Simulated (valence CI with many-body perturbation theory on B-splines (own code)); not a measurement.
## Rf XXXIV in three bases

Calculated by relativistic CI+MBPT: three valence electrons over a frozen Dirac-Fock core [Xe] 4f14, a basis of 7 s, 7 p, 8 d, 6 f, 4 g, 1 h functions for each j, with the one-electron correlation potential Σ1 (screened to all orders), the two-electron term Σ2, the three-electron term Σ3, Breit, model QED; selected single and double excitations, second order for the rest, scaled by the run's own slope (own B-spline code, finite nucleus).

The last digits are not significant, and no measured levels were compared; by estimate large intervals hold to a few tenths of a per cent, small ones and those within an open d or f shell to about a per cent. Only levels of the ground parity were solved; by the run's estimate the other parity begins above the list, which can be wrong where configurations are misplaced.

The reference run has the lowest level (5d3/2^3) J=3/2 and an ionisation energy of 1074.85 eV. Its largest variational space holds 4691 state functions.

Levels are named by their leading jj configuration (3d3/2^4 stands for four electrons in 3d with j = 3/2), which in mixed levels can hold well under half, so a name can repeat and another be missing. Letters in brackets count levels of one name in rising energy.

Changed runs:
A. basis 6 s, 6 p, 5 d, 5 f, 1 g
B. basis 5 s, 5 p, 4 d, 4 f

Excitation energies of the reference run in cm⁻¹, and shifts in cm⁻¹:

```
                    Level  Reference       A      B
(5d3/2^2 5d5/2) J=5/2 [a]     183214    -183   -577
    (5d3/2^2 5d5/2) J=3/2     195465    -144   -157
    (5d3/2^2 5d5/2) J=7/2     207763     -43   +179
    (5d3/2^2 5d5/2) J=9/2     207989     -10   +358
    (5d3/2^2 5d5/2) J=1/2     208017     -87   +176
(5d3/2^2 5d5/2) J=5/2 [b]     260447     +96   +933
(5d3/2 5d5/2^2) J=7/2 [a]     387050    -182   -447
    (5d3/2 5d5/2^2) J=9/2     399178    -137   -121
(5d3/2 5d5/2^2) J=3/2 [a]     407855     -95    -77
    (5d3/2 5d5/2^2) J=1/2     414551     -60   +351
(5d3/2 5d5/2^2) J=5/2 [a]     416024    -111   +129
   (5d3/2 5d5/2^2) J=11/2     420994     -10   +645
   Ionisation energy (eV)    1074.85  -0.048  -0.13
```

Time and hardware: 3 timed runs behind this took 43 to 53 s of wall time each, on one thread of Arm Neoverse V2. The hosts were shared, so the times are rough.
